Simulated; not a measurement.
Species: C5H8, SMILES `C=CC1CC1` (C–C–C–C torsion 145°) (charge 0, multiplicity 1).

Task: Give a relaxed geometry from B3LYP-D3(BJ)/def2-TZVP.

Result: This is not unique; one that fits is the end point of this relaxation, one of several conformers (outside a Z-matrix the atoms follow the SMILES, hydrogens last).
Bonds (Å): C1–C2 1.329, C1–H6 1.084, C1–H7 1.082, C2–C3 1.470, C2–H8 1.088, C3–C4 1.514, C3–C5 1.514, C3–H9 1.083, C4–C5 1.496, C4–H10 1.081, C4–H11 1.082, C5–H12 1.081, C5–H13 1.082. Angles (°): C2–C1–H6 121.5, C2–C1–H7 121.5, H6–C1–H7 116.9, C1–C2–C3 125.3, C1–C2–H8 119.1, C3–C2–H8 115.6, C2–C3–C4 119.6, C2–C3–C5 119.6, C2–C3–H9 115.0, C4–C3–C5 59.2, C4–C3–H9 116.1, C5–C3–H9 116.1, C3–C4–C5 60.4, C3–C4–H10 117.6, C3–C4–H11 117.3, C5–C4–H10 118.6, C5–C4–H11 118.2, H10–C4–H11 114.4, C3–C5–C4 60.4, C3–C5–H12 117.6, C3–C5–H13 117.3, C4–C5–H12 118.6, C4–C5–H13 118.2, H12–C5–H13 114.4.
